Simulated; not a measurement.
All-electron atom: Lr2+ in [Rn] 5f12 6d2 7p1 (not the ground configuration). All-electron calculation, scalar-relativistic Kohn-Sham, LDA (Slater exchange, Perdew-Wang correlation), spin-polarised, spherical densities, point nucleus; open shells are filled with parallel spins first (spin-orbit coupling, left out, can overturn this in heavy ions). Program: a radial shooting solver on a logarithmic mesh with Libxc functionals.

Normalised radial functions P(r) = r R(r), r in bohr:

r	6s down	6d up	7p down
0.000785	0.0925	0.0000	0.0009
0.001081	0.1095	0.0000	0.0015
0.001489	0.1273	0.0000	0.0025
0.00205	0.1444	0.0001	0.0040
0.002846	0.1580	0.0002	0.0066
0.00392	0.1626	0.0005	0.0106
0.005398	0.1518	0.0012	0.0167
0.007433	0.1172	0.0027	0.0256
0.01024	0.0515	0.0059	0.0378
0.0141	-0.0452	0.0127	0.0522
0.01941	-0.1549	0.0262	0.0652
0.02673	-0.2306	0.0507	0.0686
0.03682	-0.2020	0.0892	0.0500
0.0507	-0.0228	0.1367	0.0012
0.06982	0.2323	0.1684	-0.0636
0.09693	0.3174	0.1335	-0.0933
0.1335	0.0176	-0.0029	-0.0290
0.1838	-0.4033	-0.1802	0.0933
0.2531	-0.2947	-0.2151	0.1161
0.3486	0.3792	0.0116	-0.0444
0.4801	0.5970	0.3040	-0.1850
0.6611	-0.1977	0.2853	-0.0507
0.9105	-1.0380	-0.1129	0.2268
1.254	-1.0286	-0.5649	0.2803
1.727	-0.5137	-0.7621	-0.0083
2.397	-0.1307	-0.6469	-0.4179
3.301	-0.0163	-0.3755	-0.6060
4.546	-0.0008	-0.1387	-0.4758
6.26	0.0000	-0.0277	-0.2095
8.621	0.0000	-0.0024	-0.0452
11.87	0.0000	-0.0001	-0.0039

6s down: eigenvalue -97.652 eV, 5 radial nodes at r = 0.0123, 0.0522, 0.135, 0.294, 0.622 bohr, <r> = 1.15 bohr, 90 % of the charge inside 1.62 bohr. 6d up: eigenvalue -21.045 eV, 3 radial nodes at r = 0.133, 0.345, 0.845 bohr, <r> = 2.15 bohr, 90 % of the charge inside 3.23 bohr. 7p down (empty): eigenvalue -12.690 eV, 5 radial nodes at r = 0.0510, 0.144, 0.325, 0.701, 1.72 bohr, <r> = 3.76 bohr, 90 % of the charge inside 5.38 bohr.

Cost: the run behind this needed 0.49 s on one thread (processor not recorded).
